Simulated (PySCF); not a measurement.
Compound: C₂H₈O₅SSi.
SMILES with atom numbers: `[CH3:1][O:2][SiH2:3][O:4][CH2:5][S:6](=[O:7])(=[O:8])[OH:9]` (hydrogens: H10, H11, H12 on C1; H13, H14 on Si3; H15, H16 on C5; H17 on O9)

A GFN2-xTB structure was refined with PySCF, PBE0-D3(BJ)/def2-SVP geometry optimisation, gas phase. Its GFN2-xTB values:

```csv
coordinate,GFN2-xTB
C1–O2,1.420 Å
C1–H10,1.073 Å
O2–Si3,1.628 Å
Si3–O4,1.614 Å
Si3–H13,1.471 Å
O4–C5,1.378 Å
C5–S6,1.802 Å
C5–H15,1.097 Å
S6=O7,1.420 Å
S6=O8,1.428 Å
S6–O9,1.599 Å
O9–H17,0.964 Å
O2–Si3–O4,92.9°
Si3–O4–C5,122.6°
O4–C5–S6,110.5°
C5–S6–O7,110.2°
C5–S6–O8,111.0°
O7–S6–O8,119.2°
O7–S6–O9,106.1°
O8–S6–O9,108.4°
C1–O2–Si3–O4,-179°
O2–Si3–O4–C5,176°
Si3–O4–C5–S6,38°
O4–C5–S6–O7,180°
```

Task: How do these coordinates change at the PBE0-D3(BJ)/def2-SVP level?

Result: 
```tsv
coordinate	PBE0-D3(BJ)/def2-SVP (Å or °)	change
Si3–O4	1.686	+0.072
S6–O9	1.639	+0.040
S6=O7	1.453	+0.033
C1–H10	1.105	+0.032
O2–Si3	1.646	+0.018
C1–O2	1.403	-0.017
O4–C5	1.363	-0.015
Si3–H13	1.485	+0.014
S6=O8	1.441	+0.013
C5–S6	1.814	+0.012
O9–H17	0.970	+0.006
C5–H15	1.102	+0.005
O2–Si3–O4	107.7	+14.8
Si3–O4–C5	126.9	+4.3
O7–S6–O8	123.1	+3.9
O8–S6–O9	106.1	-2.3
C5–S6–O7	108.2	-2.0
O7–S6–O9	107.6	+1.5
O4–C5–S6	111.9	+1.4
C5–S6–O8	109.7	-1.3
C1–O2–Si3–O4	67	-114
O2–Si3–O4–C5	132	-44
Si3–O4–C5–S6	79	+41
O4–C5–S6–O7	-169	+11
```

The energy falls by 0.785 eV over 29 energy and gradient evaluations, the largest force component goes from 0.0470 to 4.2e-04 Eh/bohr, and the atoms move by 0.694 Å rms after alignment. The bond that changes most is Si3–O4 (oxygen-bound silicon to silyl ether oxygen), which lengthens by 0.072 Å. Bonds longer at the end by more than 0.005 Å: 14 of 16; shorter: 2. Among the dihedrals that turn most is C1–O2–Si3–O4, from -179° to 67°. Rotational constants go from 3358, 633.2, 611.7 to 3250, 550.8, 537.1 MHz.

The run used 174 basis functions and 227 SCF cycles in all.

Not checked by PBE0-D3(BJ)/def2-SVP frequencies. One conformer, not necessarily the lowest.

The PBE0-D3(BJ)/def2-SVP geometry optimisation behind this (17 atoms in its input) took 4.2 min on one thread of AMD EPYC 9B45, with a peak memory of 0.74 GiB. The host was shared with other jobs.
